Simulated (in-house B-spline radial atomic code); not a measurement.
Orbital energies and mean radii along the 65-electron series, configuration [Kr] 4d10 4f14 5s2 5p3. The effective charge is n√(-2ε), a non-relativistic measure. Computed with an all-electron radial atomic-structure program (B-spline basis): non-relativistic Hartree-Fock, average of the configuration, point nuclei.

For ions that NIST doesn't list, the configuration is carried over from the isoelectronic series.

This level leaves out relativity, spin-orbit splitting included, which matters for heavy ions.

| ion | Z | energy of 4p (Eh) | mean radius of 4p (bohr) | energy of 4f (Eh) | mean radius of 4f (bohr) | energy of 5s (Eh) | mean radius of 5s (bohr) | effective charge of 4p |
| --- | --- | --- | --- | --- | --- | --- | --- | --- |
| Bh42+ | 107 | -114.08 | 0.2921 | -85.533 | 0.26008 | -62.062 | 0.53603 | 60.419 |
| Hs43+ | 108 | -117.99 | 0.28844 | -89.008 | 0.25618 | -64.417 | 0.52814 | 61.446 |
| Mt44+ | 109 | ? | ? | ? | ? | ? | ? | ? |
| Ds45+ | 110 | -126 | 0.28139 | -96.149 | 0.24873 | -69.25 | 0.51307 | 63.498 |
| Rg46+ | 111 | ? | ? | ? | ? | ? | ? | ? |
| Cn47+ | 112 | -134.26 | 0.27467 | -103.54 | 0.24173 | -74.245 | 0.49887 | 65.547 |
| Fl49+ | 114 | -142.78 | 0.26826 | -111.19 | 0.23512 | -79.402 | 0.48546 | 67.594 |
| Mc50+ | 115 | -147.13 | 0.26517 | -115.11 | 0.23196 | -82.041 | 0.47903 | 68.617 |
| Lv51+ | 116 | -151.55 | 0.26215 | -119.1 | 0.22889 | -84.721 | 0.47277 | 69.639 |
| Ts52+ | 117 | ? | ? | ? | ? | ? | ? | ? |
| Og53+ | 118 | -160.57 | 0.2563 | -127.25 | 0.22299 | -90.201 | 0.46076 | 71.682 |

Problem. Fill in the row of Mt44+.

Solution. energy of 4p (Eh): -121.96; mean radius of 4p (bohr): 0.28487; energy of 4f (Eh): -92.547; mean radius of 4f (bohr): 0.2524; energy of 5s (Eh): -66.813; mean radius of 5s (bohr): 0.52049; effective charge of 4p: 62.472.

Problem. Fill in the row of Rg46+.

Solution. energy of 4p (Eh): -130.1; mean radius of 4p (bohr): 0.27799; energy of 4f (Eh): -99.815; mean radius of 4f (bohr): 0.24518; energy of 5s (Eh): -71.727; mean radius of 5s (bohr): 0.50587; effective charge of 4p: 64.523.

Problem. Fill in the row of Ts52+.

Solution. energy of 4p (Eh): -156.03; mean radius of 4p (bohr): 0.25919; energy of 4f (Eh): -123.14; mean radius of 4f (bohr): 0.2259; energy of 5s (Eh): -87.441; mean radius of 5s (bohr): 0.46669; effective charge of 4p: 70.661.

Problem. How does the screening of 4p change?

Solution. Z less the effective charge goes from 46.58 at Z = 107 to 46.32 at Z = 118.

Cost: 11 timed runs behind this took 0.06 to 0.23 s of wall time each (median 0.08 s), on one thread (processor not recorded).
